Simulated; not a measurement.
def2 core potentials replace the inner electrons of Sn.

Cartesian coordinates (Å):
SMILES: C[CH2][Sn]([N](C)C)([N](C)C)[N](C)C
```xyz
35

C      0.9435    -2.2084    -2.2383
C      0.3837    -0.7932    -2.2961
Sn     0.0280     0.0316    -0.3389
N     -1.2478    -0.9785     0.8947
C     -0.9985    -2.3511     1.2352
C     -2.6174    -0.5675     1.0198
N      1.7528    -0.0411     0.7292
C      3.0127     0.2957     0.1310
C      1.7408     0.0031     2.1650
N     -0.6735     1.9379    -0.4905
C     -1.6349     2.3197    -1.4845
C     -0.5994     2.8196     0.6412
H      0.2439    -2.9043    -1.7496
H      1.8876    -2.2513    -1.6732
H      1.1452    -2.6041    -3.2473
H      1.0695    -0.1045    -2.8148
H     -0.5705    -0.7591    -2.8448
H     -1.3098    -2.5667     2.2775
H      0.0777    -2.5794     1.1693
H     -1.5372    -3.0783     0.5876
H     -2.9756    -0.6813     2.0631
H     -3.3184    -1.1460     0.3782
H     -2.7259     0.4958     0.7535
H      3.8177    -0.3868     0.4723
H      2.9667     0.2117    -0.9672
H      3.3501     1.3288     0.3651
H      2.4535    -0.7283     2.5979
H      2.0198     0.9993     2.5730
H      0.7374    -0.2454     2.5440
H     -1.4243     3.3345    -1.8792
H     -2.6829     2.3365    -1.1101
H     -1.6098     1.6322    -2.3458
H     -1.5434     2.8736     1.2271
H      0.1982     2.5002     1.3303
H     -0.3592     3.8550     0.3254
```
Charge 0, multiplicity 1.

Question: What is the computed HOMO–LUMO gap, hole reorganisation energy (four-point) and dipole moment (PBE0-D3(BJ)/def2-SVP run with an electronic-structure code)?

Answer: 
```
Quantity                                    Value
---------------------------------------  --------
HOMO–LUMO gap                             6.09 eV
hole reorganisation energy (four-point)  1.001 eV
dipole moment                              1.21 D
```
